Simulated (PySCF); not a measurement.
**Bh⁶¹⁺: ionisation energy**

Bh⁶¹⁺ [Kr] 4d10 (1S) → Bh⁶²⁺ [Kr] 4d9 (2D), as a difference of total energies. All numbers are calculated (PySCF 2.14, scalar relativity by spin-free X2C-1e, in an uncontracted even-tempered set (18 s from 9.8 bohr⁻², ratio 2.5; 14 p from 13 bohr⁻², ratio 2.5; 8 d from 13 bohr⁻², ratio 2.5; 4 f from 61 bohr⁻², ratio 2.7; 3 g from 91 bohr⁻², ratio 2.7)). Correlated levels: outer shells: [Ar] 3d10 frozen; virtual orbitals above 40 to 60 times the deepest correlated orbital energy dropped. The calculations carry no spin-orbit coupling.

```csv
method,ionisation energy (eV)
UHF,4266.7
LDA,4266.0
PBE,4266.1
PBE0,4266.8
r2SCAN,4267.7
MP2 (outer shells),4267.2
SCS-MP2 (outer shells),4267.1
```

A first-order spin-orbit estimate (lowest level to lowest level, LS coupling) adds -47.002 eV.

Breit and QED terms and the two-electron picture change are absent.

For comparison: 4216 ± 12 eV (theoretical estimate listed by NIST; NIST Atomic Spectra Database, ionization energies).
